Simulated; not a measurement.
Nudged elastic band run: C4H13BO

Input file:

```yaml
crystal:
  periodic: [false, false, false]
  atoms:
    - { symbol: B, position_ang: [0.035947, 0.341206, 0.133344] }
    - { symbol: C, position_ang: [-0.010518, 0.366001, 1.723943] }
    - { symbol: H, position_ang: [-0.897105, -0.097354, 2.148803] }
    - { symbol: H, position_ang: [0.870814, -0.075572, 2.184087] }
    - { symbol: H, position_ang: [-0.023173, 1.411876, 2.040664] }
    - { symbol: C, position_ang: [1.432506, 0.454562, -0.616695] }
    - { symbol: H, position_ang: [1.755653, -0.559842, -0.854199] }
    - { symbol: H, position_ang: [1.37199, 0.99089, -1.561321] }
    - { symbol: H, position_ang: [2.219267, 0.903316, -0.014518] }
    - { symbol: C, position_ang: [-1.311528, 0.372384, -0.709494] }
    - { symbol: H, position_ang: [-2.15366, -0.102933, -0.214098] }
    - { symbol: H, position_ang: [-1.586941, 1.419642, -0.859323] }
    - { symbol: H, position_ang: [-1.203546, -0.058247, -1.701987] }
    - { symbol: O, position_ang: [0.061006, -2.555085, 0.269581] }
    - { symbol: C, position_ang: [-0.94923, -3.408475, -0.198589] }
    - { symbol: H, position_ang: [-0.688843, -4.454296, -0.056407] }
    - { symbol: H, position_ang: [-1.901006, -3.212517, 0.287547] }
    - { symbol: H, position_ang: [-1.058602, -3.221768, -1.257612] }
    - { symbol: H, position_ang: [0.188572, -2.69159, 1.198076] }
basis:
  gaussian: { orbitals: "6-31G*" }
hamiltonian:
  xc: hf
neb:
  order_check: false
  images: 7
  f_tol: 0.05
  max_iterations: 37
  final_atoms:
    - { symbol: B, position_ang: [0.03639147, -0.57879247, -1.07546236] }
    - { symbol: C, position_ang: [0.14454288, -0.5044144, 3.26879616] }
    - { symbol: H, position_ang: [-0.60236246, -1.10397537, 3.77688023] }
    - { symbol: H, position_ang: [1.0167921, -0.4034003, 3.90444987] }
    - { symbol: H, position_ang: [-0.26419691, 0.4782229, 3.0598009] }
    - { symbol: C, position_ang: [1.39239211, 0.23359076, -1.20387391] }
    - { symbol: H, position_ang: [2.25799764, -0.33599605, -0.88106054] }
    - { symbol: H, position_ang: [1.55510316, 0.55279194, -2.233233] }
    - { symbol: H, position_ang: [1.34540671, 1.14796112, -0.61199166] }
    - { symbol: C, position_ang: [-1.36030073, 0.03695581, -1.54075337] }
    - { symbol: H, position_ang: [-2.09142001, 0.03210549, -0.73310965] }
    - { symbol: H, position_ang: [-1.26864879, 1.05931834, -1.89376991] }
    - { symbol: H, position_ang: [-1.79693712, -0.54866337, -2.35000298] }
    - { symbol: O, position_ang: [0.11883541, -1.82587928, -0.55280743] }
    - { symbol: C, position_ang: [-0.97813581, -2.67957092, -0.373052] }
    - { symbol: H, position_ang: [-0.60589861, -3.61315304, 0.02680821] }
    - { symbol: H, position_ang: [-1.69337169, -2.26091406, 0.32648904] }
    - { symbol: H, position_ang: [-1.48285322, -2.87852915, -1.31225123] }
    - { symbol: H, position_ang: [0.42826689, -0.98545996, 2.33994561] }
  initial_path:
    images:
      - { positions_ang: [[0.035947, 0.341206, 0.133344], [-0.010518, 0.366001, 1.723943], [-0.897105, -0.097354, 2.148803], [0.870814, -0.075572, 2.184087], [-0.023173, 1.411876, 2.040664], [1.432506, 0.454562, -0.616695], [1.755653, -0.559842, -0.854199], [1.37199, 0.99089, -1.561321], [2.219267, 0.903316, -0.014518], [-1.311528, 0.372384, -0.709494], [-2.15366, -0.102933, -0.214098], [-1.586941, 1.419642, -0.859323], [-1.203546, -0.058247, -1.701987], [0.061006, -2.555085, 0.269581], [-0.94923, -3.408475, -0.198589], [-0.688843, -4.454296, -0.056407], [-1.901006, -3.212517, 0.287547], [-1.058602, -3.221768, -1.257612], [0.188572, -2.69159, 1.198076]] }
      - { positions_ang: [[0.02749206, 0.2556973, 0.09955956], [-0.00626639, 0.27516712, 1.78000681], [-0.9211418, -0.14869223, 2.19197298], [0.84627676, -0.23422743, 2.21763115], [0.04325483, 1.31462922, 2.10958391], [1.42086141, 0.33926028, -0.66374163], [1.74469967, -0.68342786, -0.88413274], [1.34120435, 0.86817551, -1.61671247], [2.20408656, 0.81000647, -0.06483071], [-1.3299589, 0.27981803, -0.73179535], [-2.10221353, -0.30874754, -0.30221767], [-1.68670205, 1.28579965, -0.7678761], [-1.19911728, -0.03110323, -1.74887432], [-0.00943159, -2.31807857, 0.33738206], [-0.90447629, -3.22148861, -0.20814208], [-0.55810778, -4.23586889, -0.06580614], [-1.87963241, -3.12230062, 0.23668033], [-0.98382691, -3.00987363, -1.27049469], [0.10460231, -2.29254699, 1.2936091]] }
      - { positions_ang: [[0.01903711, 0.1701886, 0.06577513], [-0.00201479, 0.18433325, 1.83607062], [-0.94517859, -0.20003046, 2.23514296], [0.82173951, -0.39288286, 2.2511753], [0.10968266, 1.21738244, 2.17850382], [1.40921682, 0.22395857, -0.71078826], [1.73374635, -0.80701372, -0.91406648], [1.3104187, 0.74546103, -1.67210394], [2.18890611, 0.71669695, -0.11514342], [-1.3483898, 0.18725206, -0.75409671], [-2.05076707, -0.51456208, -0.39033733], [-1.78646309, 1.1519573, -0.67642919], [-1.19468856, -0.00395947, -1.79576164], [-0.07986918, -2.08107215, 0.40518311], [-0.85972258, -3.03450221, -0.21769515], [-0.42737256, -4.01744178, -0.07520528], [-1.85825882, -3.03208423, 0.18581366], [-0.90905182, -2.79797927, -1.28337739], [0.02063262, -1.89350398, 1.38914221]] }
      - { positions_ang: [[0.01058217, 0.08467989, 0.03199069], [0.00223682, 0.09349937, 1.89213443], [-0.96921539, -0.25136869, 2.27831294], [0.79720227, -0.55153829, 2.28471946], [0.17611048, 1.12013567, 2.24742373], [1.39757223, 0.10865685, -0.75783488], [1.72279302, -0.93059957, -0.94400023], [1.27963305, 0.62274654, -1.72749542], [2.17372567, 0.62338742, -0.16545613], [-1.36682071, 0.09468609, -0.77639806], [-1.9993206, -0.72037662, -0.478457], [-1.88622414, 1.01811494, -0.58498229], [-1.19025984, 0.0231843, -1.84264897], [-0.15030677, -1.84406572, 0.47298417], [-0.81496887, -2.84751582, -0.22724823], [-0.29663733, -3.79901467, -0.08460443], [-1.83688524, -2.94186785, 0.13494699], [-0.83427673, -2.5860849, -1.29626008], [-0.06333708, -1.49446097, 1.48467531]] }
      - { positions_ang: [[0.00212722, -0.00082881, -0.00179375], [0.00648842, 0.0026655, 1.94819824], [-0.99325219, -0.30270692, 2.32148292], [0.77266502, -0.71019371, 2.31826361], [0.24253831, 1.02288889, 2.31634363], [1.38592763, -0.00664487, -0.80488151], [1.71183969, -1.05418543, -0.97393397], [1.2488474, 0.50003206, -1.78288689], [2.15854523, 0.5300779, -0.21576884], [-1.38525161, 0.00212013, -0.79869942], [-1.94787414, -0.92619116, -0.56657666], [-1.98598519, 0.88427259, -0.49353539], [-1.18583112, 0.05032807, -1.88953629], [-0.22074437, -1.60705929, 0.54078522], [-0.77021516, -2.66052943, -0.2368013], [-0.16590211, -3.58058756, -0.09400357], [-1.81551165, -2.85165146, 0.08408032], [-0.75950164, -2.37419054, -1.30914277], [-0.14730677, -1.09541795, 1.58020841]] }
      - { positions_ang: [[0.01069328, -0.14531972, -0.2702109], [0.04100204, -0.12410447, 2.27834772], [-0.89552976, -0.50302403, 2.68533225], [0.83369679, -0.63349536, 2.71481017], [0.11585451, 0.88672239, 2.50220795], [1.38754375, 0.05341404, -0.90462961], [1.84837918, -0.87463809, -0.95071561], [1.32541134, 0.51322203, -1.89547341], [1.9552606, 0.6845487, -0.31482455], [-1.37901389, 0.01082905, -0.9842129], [-1.98376061, -0.686617, -0.60820991], [-1.80665109, 0.92803403, -0.84359402], [-1.33860762, -0.09941979, -2.00465296], [-0.13584942, -1.66176429, 0.26738706], [-0.82219532, -2.6652898, -0.27086398], [-0.27590124, -3.58872893, -0.06380062], [-1.78497666, -2.70396711, 0.1446825], [-0.94033953, -2.50027519, -1.30991989], [-0.00341335, -1.06792846, 1.77014271]] }
      - { positions_ang: [[0.01925935, -0.28981064, -0.53862805], [0.07551565, -0.25087445, 2.6084972], [-0.79780732, -0.70334114, 3.04918157], [0.89472856, -0.55679701, 3.11135674], [-0.0108293, 0.75055589, 2.68807227], [1.38915987, 0.11347295, -1.00437771], [1.98491867, -0.69509074, -0.92749726], [1.40197528, 0.526412, -2.00805994], [1.75197597, 0.83901951, -0.41388025], [-1.37277617, 0.01953797, -1.16972639], [-2.01964708, -0.44704283, -0.64984315], [-1.62731699, 0.97179547, -1.19365265], [-1.49138412, -0.24916765, -2.11976963], [-0.05095448, -1.71646928, -0.0060111], [-0.87417548, -2.67005017, -0.30492665], [-0.38590036, -3.5968703, -0.03359768], [-1.75444167, -2.55628276, 0.20528468], [-1.12117743, -2.62635985, -1.310697], [0.14048006, -1.04043896, 1.96007701]] }
      - { positions_ang: [[0.02782541, -0.43430155, -0.8070452], [0.11002926, -0.37764442, 2.93864668], [-0.70008489, -0.90365826, 3.4130309], [0.95576033, -0.48009865, 3.5079033], [-0.1375131, 0.6143894, 2.87393658], [1.39077599, 0.17353185, -1.10412581], [2.12145815, -0.5155434, -0.9042789], [1.47853922, 0.53960197, -2.12064647], [1.54869134, 0.99349032, -0.51293595], [-1.36653845, 0.02824689, -1.35523988], [-2.05553355, -0.20746867, -0.6914764], [-1.44798289, 1.0155569, -1.54371128], [-1.64416062, -0.39891551, -2.23488631], [0.03394046, -1.77117428, -0.27940927], [-0.92615565, -2.67481055, -0.33898932], [-0.49589948, -3.60501167, -0.00339473], [-1.72390668, -2.40859841, 0.26588686], [-1.30201533, -2.7524445, -1.31147411], [0.28437347, -1.01294946, 2.15001131]] }
      - { positions_ang: [[0.03639147, -0.57879247, -1.07546236], [0.14454288, -0.5044144, 3.26879616], [-0.60236246, -1.10397537, 3.77688023], [1.0167921, -0.4034003, 3.90444987], [-0.26419691, 0.4782229, 3.0598009], [1.39239211, 0.23359076, -1.20387391], [2.25799764, -0.33599605, -0.88106054], [1.55510316, 0.55279194, -2.233233], [1.34540671, 1.14796112, -0.61199166], [-1.36030073, 0.03695581, -1.54075337], [-2.09142001, 0.03210549, -0.73310965], [-1.26864879, 1.05931834, -1.89376991], [-1.79693712, -0.54866337, -2.35000298], [0.11883541, -1.82587928, -0.55280743], [-0.97813581, -2.67957092, -0.373052], [-0.60589861, -3.61315304, 0.02680821], [-1.69337169, -2.26091406, 0.32648904], [-1.48285322, -2.87852915, -1.31225123], [0.42826689, -0.98545996, 2.33994561]] }
```

Launched with:

```bash
$ dft run input.yaml --threads 2 --pin off --max-ram 3072MiB --backend cpu --events-out ev --progress --plain --runs-dir out
```

Output, in part (warnings, iteration lines, the closing report on the highest movable image, with atoms numbered from 0):

```
NEB end point (image 0): max|allowed force component| = 2.615e-2 eV/Å (the criterion of neb.relax_end_points is 1.000e-2)
NEB end point (image 8): max|allowed force component| = 1.825e-2 eV/Å (the criterion of neb.relax_end_points is 1.000e-2)
NEB iter   1: max|band force component| = 7.111e0 eV/Å  barrier→ = 5.3898 eV  barrier← = 7.0321 eV  Δτ_max = 0.2000 Å  (285 SCF iters)
NEB iter   2: max|band force component| = 3.561e0 eV/Å  barrier→ = 3.6309 eV  barrier← = 5.2732 eV  Δτ_max = 0.2000 Å  (212 SCF iters)
NEB iter   3: max|band force component| = 2.972e0 eV/Å  barrier→ = 3.3662 eV  barrier← = 5.0084 eV  Δτ_max = 0.2000 Å  (210 SCF iters)
NEB iter   4: max|band force component| = 3.272e0 eV/Å  barrier→ = 2.6341 eV  barrier← = 4.2763 eV  Δτ_max = 0.1060 Å  (215 SCF iters)
NEB iter   5: max|band force component| = 4.677e0 eV/Å  barrier→ = 1.8257 eV  barrier← = 3.4679 eV  Δτ_max = 0.0503 Å  (214 SCF iters)
NEB iter   6: max|band force component| = 4.716e0 eV/Å  barrier→ = 1.6716 eV  barrier← = 3.3139 eV  Δτ_max = 0.1009 Å  (215 SCF iters)
NEB iter   7: max|band force component| = 3.303e0 eV/Å  barrier→ = 1.6531 eV  barrier← = 3.2953 eV  Δτ_max = 0.2000 Å  (213 SCF iters)
NEB iter   8: max|band force component| = 3.576e0 eV/Å  barrier→ = 2.0573 eV  barrier← = 3.6995 eV  Δτ_max = 0.1017 Å  (208 SCF iters)
NEB iter   9: max|band force component| = 1.428e0 eV/Å  barrier→ = 2.2422 eV  barrier← = 3.8844 eV  Δτ_max = 0.2000 Å  (206 SCF iters)
NEB iter  10: max|band force component| = 9.754e-1 eV/Å  barrier→ = 2.4117 eV  barrier← = 4.0540 eV  Δτ_max = 0.2000 Å  (205 SCF iters)
NEB iter  11: max|band force component| = 9.006e-1 eV/Å  barrier→ = 2.1712 eV  barrier← = 3.8134 eV  CI = image 3  Δτ_max = 0.1975 Å  (203 SCF iters)
NEB iter  12: max|band force component| = 5.536e-1 eV/Å  barrier→ = 2.2736 eV  barrier← = 3.9158 eV  CI = image 3  Δτ_max = 0.1920 Å  (202 SCF iters)
NEB iter  13: max|band force component| = 9.008e-1 eV/Å  barrier→ = 2.1708 eV  barrier← = 3.8130 eV  CI = image 3  Δτ_max = 0.0966 Å  (211 SCF iters)
NEB iter  14: max|band force component| = 7.402e-1 eV/Å  barrier→ = 2.1213 eV  barrier← = 3.7635 eV  CI = image 3  Δτ_max = 0.1922 Å  (203 SCF iters)
NEB iter  15: max|band force component| = 4.823e-1 eV/Å  barrier→ = 2.0544 eV  barrier← = 3.6967 eV  CI = image 3  Δτ_max = 0.1919 Å  (209 SCF iters)
NEB iter  16: max|band force component| = 3.530e-1 eV/Å  barrier→ = 2.0079 eV  barrier← = 3.6501 eV  CI = image 3  Δτ_max = 0.1969 Å  (201 SCF iters)
NEB iter  17: max|band force component| = 1.872e0 eV/Å  barrier→ = 1.9801 eV  barrier← = 3.6223 eV  CI = image 3  Δτ_max = 0.0973 Å  (208 SCF iters)
NEB iter  18: max|band force component| = 2.474e-1 eV/Å  barrier→ = 1.9655 eV  barrier← = 3.6078 eV  CI = image 3  Δτ_max = 0.1924 Å  (210 SCF iters)
NEB iter  19: max|band force component| = 2.647e-1 eV/Å  barrier→ = 1.9494 eV  barrier← = 3.5916 eV  CI = image 3  Δτ_max = 0.0968 Å  (208 SCF iters)
NEB iter  20: max|band force component| = 1.059e-1 eV/Å  barrier→ = 1.9432 eV  barrier← = 3.5855 eV  CI = image 3  Δτ_max = 0.1922 Å  (210 SCF iters)
NEB iter  21: max|band force component| = 9.014e-2 eV/Å  barrier→ = 1.9402 eV  barrier← = 3.5824 eV  CI = image 3  Δτ_max = 0.1240 Å  (212 SCF iters)
NEB iter  22: max|band force component| = 4.994e-2 eV/Å  barrier→ = 1.9397 eV  barrier← = 3.5819 eV  CI = image 3  Δτ_max = 0.0000 Å  (436 SCF iters)
Total energy: -7034.42092602 eV, -258.5102009296 hartree
Atom 0 at     0.043312    -0.420011    -0.060504 Å, force     0.004075    -0.019067    -0.016074 eV/Å
Atom 1 at    -0.006094    -0.226253     1.797195 Å, force    -0.010997     0.002454     0.009588 eV/Å
Atom 2 at    -0.912236    -0.483750     2.340895 Å, force     0.002730    -0.001561    -0.001449 eV/Å
Atom 3 at     0.858847    -0.455263     2.416014 Å, force     0.005299    -0.000115     0.002481 eV/Å
Atom 4 at    -0.011778     0.850281     1.675280 Å, force     0.002565    -0.003520    -0.007047 eV/Å
Atom 5 at     1.421193     0.181704    -0.595237 Å, force     0.004237     0.004262     0.003386 eV/Å
Atom 6 at     2.288615    -0.219989    -0.077481 Å, force    -0.000597    -0.000501    -0.001051 eV/Å
Atom 7 at     1.539952    -0.060599    -1.650454 Å, force    -0.002188     0.001701     0.001357 eV/Å
Atom 8 at     1.457854     1.265800    -0.510003 Å, force     0.000675     0.001047     0.000751 eV/Å
Atom 9 at    -1.339520     0.117950    -0.660046 Å, force    -0.000089     0.001166     0.004604 eV/Å
Atom 10 at    -2.230866    -0.287835    -0.188446 Å, force    -0.002289     0.000726     0.000718 eV/Å
Atom 11 at    -1.394488     1.200019    -0.565744 Å, force     0.000386     0.000221    -0.000940 eV/Å
Atom 12 at    -1.405631    -0.102398    -1.724601 Å, force     0.000593    -0.001292     0.000295 eV/Å
Atom 13 at     0.176638    -2.001654     0.000350 Å, force    -0.013477     0.004430    -0.004747 eV/Å
Atom 14 at    -0.905445    -2.860127    -0.267612 Å, force    -0.001002    -0.006583    -0.005165 eV/Å
Atom 15 at    -0.567985    -3.877329    -0.121472 Å, force    -0.000028     0.000504    -0.001056 eV/Å
Atom 16 at    -1.743460    -2.667864     0.394228 Å, force    -0.000722    -0.000110    -0.001130 eV/Å
Atom 17 at    -1.232760    -2.736650    -1.291341 Å, force     0.002168     0.000295     0.000047 eV/Å
Atom 18 at     0.115455    -1.393834     1.030779 Å, force     0.008661     0.015942     0.015431 eV/Å
Dipole moment:    -0.280904    -0.242956     0.139857 e Å
```

The forces met the threshold. Neighbouring images differ by up to 3.1 eV, so the band resolves the path poorly. A vibrational analysis at the climbing image gives one clearly imaginary mode, 1969i cm⁻¹: a first-order saddle point. The orbitals stay closed-shell, which can raise the energy where a bond breaks towards radicals; this wasn't checked here.

Final band (atoms are numbered from 1 in the order of the input):

```json
{"image": "0", "path coordinate (Å)": "0.00", "energy (eV)": "0.00", "B1–C2 (Å)": "1.59", "O14–H19 (Å)": "0.95", "B1–O14 (Å)": "2.90"}
{"image": "1", "path coordinate (Å)": "1.30", "energy (eV)": "0.01", "B1–C2 (Å)": "1.59", "O14–H19 (Å)": "0.95", "B1–O14 (Å)": "2.75"}
{"image": "2", "path coordinate (Å)": "2.61", "energy (eV)": "0.07", "B1–C2 (Å)": "1.61", "O14–H19 (Å)": "0.95", "B1–O14 (Å)": "2.19"}
{"image": "3", "path coordinate (Å)": "3.91", "energy (eV)": "1.94", "B1–C2 (Å)": "1.87", "O14–H19 (Å)": "1.20", "B1–O14 (Å)": "1.59"}
{"image": "4", "path coordinate (Å)": "5.16", "energy (eV)": "-1.21", "B1–C2 (Å)": "2.78", "O14–H19 (Å)": "2.10", "B1–O14 (Å)": "1.36"}
{"image": "5", "path coordinate (Å)": "6.42", "energy (eV)": "-1.59", "B1–C2 (Å)": "3.44", "O14–H19 (Å)": "2.76", "B1–O14 (Å)": "1.36"}
{"image": "6", "path coordinate (Å)": "7.67", "energy (eV)": "-1.63", "B1–C2 (Å)": "3.79", "O14–H19 (Å)": "3.06", "B1–O14 (Å)": "1.35"}
{"image": "7", "path coordinate (Å)": "8.93", "energy (eV)": "-1.64", "B1–C2 (Å)": "4.14", "O14–H19 (Å)": "3.10", "B1–O14 (Å)": "1.35"}
{"image": "8", "path coordinate (Å)": "10.18", "energy (eV)": "-1.64", "B1–C2 (Å)": "4.35", "O14–H19 (Å)": "3.03", "B1–O14 (Å)": "1.35"}
```

Time of the run: 17 min on 2 threads of Intel(R) Xeon(R) Processor @ 2.50GHz (Skylake/Cascade Lake), on a shared host, peak memory 0.28 GiB.
